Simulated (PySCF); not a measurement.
F2H3, charge +1, multiplicity 1. Atoms are numbered in the order given.

```xyz
5

F      0.1098    -1.1471     0.0000
H     -0.6766    -1.6747     0.0000
H      0.0000     0.0000     0.0000
F     -0.1098     1.1471     0.0000
H      0.6766     1.6747     0.0000
```
Charge +1, spin multiplicity 1.

Geometry: ωB97X-D3(BJ)/def2-TZVP.

Level of theory: PySCF with PBE0/pcSseg-2.

GIAO shieldings, no solvent; atoms alike by connectivity are averaged. δ = σ(ref) − σ: ¹⁹F against CFCl3 (σ = 165.8 ppm); ¹H against TMS (σ = 31.54 ppm), references at their B3LYP-D3(BJ)/def2-TZVP geometries, non-relativistic.

Question: Estimate the chemical shifts. (The exact figures need the calculation; the answer reports its results.)

Answer: 
```
nucleus   atoms  count  δ (ppm)
-------  ------  -----  -------
¹⁹F      F1, F4      2   -203.2
¹H           H3      1    19.82
¹H       H2, H5      2     8.74
```
